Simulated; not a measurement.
Db, configuration [Rn] 5f14 6d2 7s1 7p2 (not the ground configuration). Method: Dirac Kohn-Sham, PBE, spin-unpolarised, spherical densities, finite nucleus; open shells are shared between the two j in proportion to 2j + 1; Fermi nuclear charge, rms radius 5.96 fm (estimated from 0.836 A^(1/3) + 0.57 fm); computed with a radial shooting solver on a logarithmic mesh with Libxc functionals.

Spin-orbit splittings of the eigenvalues, e(l+1/2) - e(l-1/2), with zeta = 2 splitting/(2l+1) and mean radii in bohr:

| shell | occ. | splitting (eV) | zeta (eV) | <r> j=l-1/2 | <r> j=l+1/2 |
|---|---|---|---|---|---|
| 2p | 6 | 7571 | 5048 | 0.03592 | 0.04810 |
| 3p | 6 | 1803 | 1202 | 0.1111 | 0.1328 |
| 3d | 10 | 331.9 | 132.8 | 0.1136 | 0.1197 |
| 4p | 6 | 500.1 | 333.4 | 0.2531 | 0.2937 |
| 4d | 10 | 85.91 | 34.36 | 0.2861 | 0.2974 |
| 4f | 14 | 24.53 | 7.009 | 0.2781 | 0.2834 |
| 5p | 6 | 135.1 | 90.07 | 0.5285 | 0.6119 |
| 5d | 10 | 19.69 | 7.874 | 0.6599 | 0.6872 |
| 5f | 14 | 3.337 | 0.9533 | 0.8869 | 0.9130 |
| 6p | 6 | 22.82 | 15.22 | 1.218 | 1.479 |
| 6d | 2 | 1.357 | 0.5429 | 2.207 | 2.388 |
| 7p | 2 | 1.705 | 1.136 | 3.761 | 4.746 |

Timing: the run behind this took 0.3 s of wall time on one thread (processor not recorded).
